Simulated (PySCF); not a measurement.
**Dipole response of At (astatine, neutral)**

[Xe] 4f14 5d10 6s2 6p5, 2P determinant. Calculation: PySCF 2.14, in aug-cc-pVTZ-DK3 (9s8p6d3f, 84 functions); scalar relativity by spin-free X2C-1e. Coupled (time-dependent) response in atomic units; α is the mean over directions.

| method | mean α (bohr³) | α xx, yy, zz | C₆ (like pair) | S(−4) |
| --- | --- | --- | --- | --- |
| UHF | 37.96 | 34.26, 39.82, 39.82 | 459.2 | 272.9 |
| PBE | 41.50 | 36.99, 43.75, 43.75 | 511.3 | 354.5 |

S(−4) is the Cauchy moment in α(ω) = α(0) + S(−4) ω² + …

Reference α: 42 ± 4 bohr³ (recommended; Schwerdtfeger and Nagle, table of static dipole polarizabilities (2023 update)). Published C₆: 351.0 (Gould and Bucko (2016)).

Spin-orbit coupling is absent.

α(iu) at PBE:

```
u (hartree)  α(iu) (bohr³)
          0          41.50
     0.0500          40.64
      0.100          38.32
      0.200          31.70
      0.300          25.21
      0.500          16.12
      0.750          10.09
       1.00          6.934
       1.50          3.945
       2.00          2.599
       3.00          1.399
       5.00         0.5968
```

A single London oscillator, α(iu) = α/(1 + u²/ω²), gives C₆ = (3/4) ω α². Matching the computed C₆ needs ω = 4 × 511.3 / (3 × 41.50²) = 0.396 hartree.

The components differ because the open shell of this determinant is not spherical; for a pure term their mean is the scalar polarisability.

Spin-orbit coupling, absent here, splits the open shell strongly.
